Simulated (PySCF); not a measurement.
Positional isomers: butadiene amino+boryl. All species are isolated molecules in the gas phase. One relaxed conformer stands for each flexible species; it need not be the lowest. Strings in code marks are SMILES.

Calculation: B3LYP-D3(BJ)/def2-TZVP // PBE0-D4/def2-TZVP run with PySCF. All candidates: neutral, multiplicity 1. B3LYP has the VWN-RPA correlation part, as in Gaussian. Excitations are Tamm–Dancoff values on a coarser integration grid. The basis has no diffuse functions, so Rydberg states are missing or too high.

```json
{
  "HOMO": "-6.31 eV",
  "LUMO": "-2.16 eV",
  "S1 excitation (TDA)": "4.23 eV"
}
```

Q: Say which member has these values.
A. `B/C=C(\N)C=C`
B. `B/C=C/C=C\N`
C. `B/C(N)=C/C=C`
D. `B/C=C(/N)C=C`

A: A, `B/C=C(\N)C=C`. The others give `B/C=C/C=C\N`: -5.84 eV, -1.90 eV, 4.37 eV; `B/C(N)=C/C=C`: -5.74 eV, -2.28 eV, 3.69 eV; `B/C=C(/N)C=C`: -6.35 eV, -1.91 eV, 4.64 eV
